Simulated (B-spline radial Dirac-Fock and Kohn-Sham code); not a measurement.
**Internal conversion coefficients of Cf at 56.1 keV**

Z = 98 (californium), transition energy 56.1 keV. The computed values come from a B-spline atomic structure program: a Dirac-Hartree-Slater potential of the neutral atom with a Latter tail (no hole, which puts coefficients of high multipoles low close above an edge), finite nucleus with surface currents. The K shell is not open to conversion at this energy. Subshells that would emit electrons below 1 keV are left out.

```
subshell  electron energy (keV)       E2      E3      E4        M2        M4
      L1                  30.09     5.97     158    1990       812     83200
      L2                  30.99      141    5580   93600      61.2      6810
      L3                  36.19      106    3790   66300       331  1.23e+06
      M1                  49.34     1.93    69.3    1300       233     56600
      M2                  49.76     38.9    1960   47600      21.2      5240
      M3                  50.98     30.7    1250   26700       100    548000
      M4                  51.62    0.511     108   23600      1.94      9350
      M5                  51.85    0.263     182   24100    0.0753     84500
      N1                  54.29    0.583    22.6     469      68.2     19800
      N2                  54.48     11.0     585   15400      6.31      1840
      N3                  54.81     8.72     364    8160      28.7    172000
      N4                  55.11    0.160    35.1    7960     0.633      3330
      N5                  55.17   0.0787    59.6    8130    0.0239     28700
      N6                  55.56  0.00157   0.129    16.4  0.000592      75.8
      N7                  55.58  0.00168  0.0612    44.6  0.000251      46.1
   total                             352   14500  336000      1700  2.32e+06
```

Question: For a pure E2 transition, what fraction of decays emits a photon?

Answer: 1/(1 + α) = 0.00283 with the total α = 352; the total includes the outer subshells that are not listed.
